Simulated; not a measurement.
Consider the substitution at a C–N bond: `NBCN` + H–F → `NBCF` + NH₃.

Isolated molecules relaxed with PBE0-D4/def2-TZVP; ΔE leaves out vibrations. CCSD(T)/CBS adds triple-zeta CCSD(T) − MP2 to the extrapolated MP2 energy (def2 sets, frozen cores). This one scheme is used for every species. Functionals use def2-TZVPP. B3LYP here is the variant with VWN-RPA as its local correlation; programs differ in this. HSE06 is defined as in plane-wave codes. Each species was taken in one conformer, which may not be the lowest.

```tsv
level	ΔE (kJ/mol)	difference from CCSD(T)/CBS
B97M-V	-18.4	-15.8
r2SCAN0-D4	-9.9	-7.3
CAM-B3LYP-D4	-15.9	-13.3
PBE-QIDH	-2.8	-0.2
B3LYP	-18.8	-16.2
HSE06	-8.6	-6.0
CAM-B3LYP	-18.3	-15.7
CCSD(T)/def2-SVP	-10.1	-7.5
HF/def2-QZVPP	-18.4	-15.8
SCS-MP2/def2-QZVPP	-2.7	-0.1
CCSD(T)/CBS	-2.6	0
```

Largest T1 diagnostic among the species: 0.012.

In def2-TZVPP, CCSD(T) changes the Hartree–Fock value by +14.0 kJ/mol (the triples alone add +1.0 kJ/mol) and MP2 changes it by +20.8 kJ/mol. From PBE to PBE0 (25 % exact exchange), in def2-TZVPP and without D4, ΔE moves by +4.2 kJ/mol. At CCSD(T), def2-SVP lies −7.5 kJ/mol from the extrapolated value and def2-TZVPP −2.1 kJ/mol.

CCSD(T)/CBS has its own doubt, a few kJ/mol and more with outer-core shells, so smaller differences from it don't rank the levels.

Wall-clock times of runs on species here (2 to 11 atoms): PBE0-D4/def2-TZVPP single point (4 runs), 0.15 to 3.4 s each; PBE0-D4/def2-TZVP vibrational analysis (4 runs), 1.2 s to 2.8 min each. They ran on 2 threads of various AMD EPYC, Arm Neoverse and Intel Xeon processors (where recorded). Some hosts were shared, so the times are rough. The program was a development build.
